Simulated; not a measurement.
Species: Ar4+. Configuration: [Ne] 3s2 3p2. All-electron calculation, non-relativistic Kohn-Sham, exchange-only PBE, spin-polarised, spherical densities, point nucleus; open shells are filled with parallel spins first. Program: a radial shooting solver on a logarithmic mesh with Libxc functionals.

Unscreened Slater integrals over Kohn-Sham orbitals (cm^-1). They are taken over the spin-up orbitals.

| integral | value |
|---|---|
| F0(3p,3p) | 148080 |
| F2(3p,3p) | 75723 |
| F0(3p,3s) | 152290 |
| G1(3p,3s) | 102240 |
| F0(3p,2p) | 199510 |
| F2(3p,2p) | 39156 |
| G0(3p,2p) | 16036 |
| G2(3p,2p) | 16355 |
| F0(3p,2s) | 196260 |
| G1(3p,2s) | 12315 |
| F0(3s,3s) | 156970 |
| F0(3s,2p) | 207320 |
| G1(3s,2p) | 17393 |
| F0(3s,2s) | 204800 |
| G0(3s,2s) | 13892 |
| F0(2p,2p) | 534990 |
| F2(2p,2p) | 249160 |
| F0(2p,2s) | 500950 |
| G1(2p,2s) | 294430 |
| F0(2s,2s) | 478510 |

Derived for the open shells (J is the average intra-shell exchange parameter used in DFT+U). 3p: J = F2/5 = 15140 cm^-1; in LS coupling 1D lies 6 F2/25 = 18170 cm^-1 above 3P.

Cost: the run behind this took 0.12 s of wall time on one thread (processor not recorded).
